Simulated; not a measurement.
Reactions of GeH6SSi, SMILES `[SiH3][S][GeH3]`.

Calculated with an electronic-structure code (gas phase, PBE0-D4/def2-TZVP geometries, no zero-point term in ΔE). CCSD(T)/CBS adds triple-zeta CCSD(T) − MP2 to the extrapolated MP2 energy (def2 sets, frozen cores). This one scheme is used for every species, atoms too. Double bonds are as drawn, so ΔE can hold a change between cis and trans. DFT in def2-TZVPP. No spin–orbit coupling; open shells (•) take unrestricted orbitals. Spin–orbit coupling would lower the free atoms: a little for Cl. Bonds to Ge are less sure, by a few kJ/mol each and by 10 to 20 or more in all where they break to atoms, as the def2 sets lack core-valence functions. Scalar relativity is left out up to krypton. One conformer a species, not always the lowest.

```json
{"reaction": "`[SiH3][S][GeH3]` + `C[NH][GeH3]` → `C[N]([SiH3])[GeH3]` + `[SH][GeH3]`", "ωB97X-V (eV)": "0.08", "PBE0-D4 (eV)": "0.15", "CCSD(T)/CBS(def2) (eV)": "0.08"}
{"reaction": "`[SiH3][S][GeH3]` + `N[SiH]([SiH3])S` → `N[SiH]([SiH3])[SiH3]` + `S[S][GeH3]`", "ωB97X-V (eV)": "1.71", "PBE0-D4 (eV)": "1.64", "CCSD(T)/CBS(def2) (eV)": "1.76"}
{"reaction": "`[SiH3][S][GeH3]` + `[SiH3]/C=C\\S` → `[SiH3]/C=C/[SiH3]` + `S[S][GeH3]`", "ωB97X-V (eV)": "0.69", "PBE0-D4 (eV)": "0.73", "CCSD(T)/CBS(def2) (eV)": "0.69"}
{"reaction": "`[SiH3][S][GeH3]` + Cl• → `[SiH2][S][GeH3]`• + HCl", "ωB97X-V (eV)": "-0.49", "PBE0-D4 (eV)": "-0.67", "CCSD(T)/CBS(def2) (eV)": "-0.54"}
{"reaction": "`[SiH3][S][GeH3]` + `C=CSC(F)(F)F` → `C=C[SiH2][S][GeH3]` + `FC(F)(F)S`", "ωB97X-V (eV)": "-0.42", "PBE0-D4 (eV)": "-0.41", "CCSD(T)/CBS(def2) (eV)": "-0.46"}
{"reaction": "`[SiH3][S][GeH3]` + `CC1[SiH2][SiH2]1` → `[SiH3]CC1[SiH2][SiH2]1` + `[SH][GeH3]`", "ωB97X-V (eV)": "0.70", "PBE0-D4 (eV)": "0.72", "CCSD(T)/CBS(def2) (eV)": "0.72"}
{"reaction": "`[SiH3][S][GeH3]` + `OBOCO` → `O[SiH2][S][GeH3]` + `BOCO`", "ωB97X-V (eV)": "0.39", "PBE0-D4 (eV)": "0.44", "CCSD(T)/CBS(def2) (eV)": "0.36"}
{"reaction": "`[SiH3][S][GeH3]` + `[OH]`• → `[SiH2][S][GeH3]`• + H₂O", "ωB97X-V (eV)": "-1.20", "PBE0-D4 (eV)": "-1.37", "CCSD(T)/CBS(def2) (eV)": "-1.36"}
{"reaction": "`[SiH3][S][GeH3]` + `N[SiH2][SiH3]` → `[SiH3][SiH2][NH][GeH3]` + `[SiH3]S`", "ωB97X-V (eV)": "0.42", "PBE0-D4 (eV)": "0.49", "CCSD(T)/CBS(def2) (eV)": "0.42"}
{"reaction": "`[SiH3][S][GeH3]` + `COCCO` → `CO[SiH2][S][GeH3]` + `CCO`", "ωB97X-V (eV)": "-1.59", "PBE0-D4 (eV)": "-1.59", "CCSD(T)/CBS(def2) (eV)": "-1.67"}
```

Largest T1 diagnostic: 0.014, for `[SiH2][S][GeH3]`•.

Wall-clock times of runs on species here (2 to 15 atoms): PBE0-D4/def2-TZVPP single point (27 runs), 0.2 to 20 s each on 2 to 4 threads, plus one NVIDIA H100 GPU for 3 of the runs; wB97X-V/def2-TZVPP single point (27 runs), 0.5 to 31 s each on 2 to 4 threads, plus one NVIDIA H100 GPU for 3 of the runs; CCSD(T)/def2-TZVPP single point (27 runs), 0.25 s to 8.2 min each on 2 to 4 threads, plus one NVIDIA H100 GPU for 7 of the runs; PBE0-D4/def2-TZVP vibrational analysis (19 runs), 0.8 s to 9.5 min each on 2 to 4 threads, plus one NVIDIA H100 GPU for 2 of the runs. They ran on various AMD EPYC, Arm Neoverse and Intel Xeon processors (where recorded). Some hosts and some GPUs were shared, and the program was a development build.
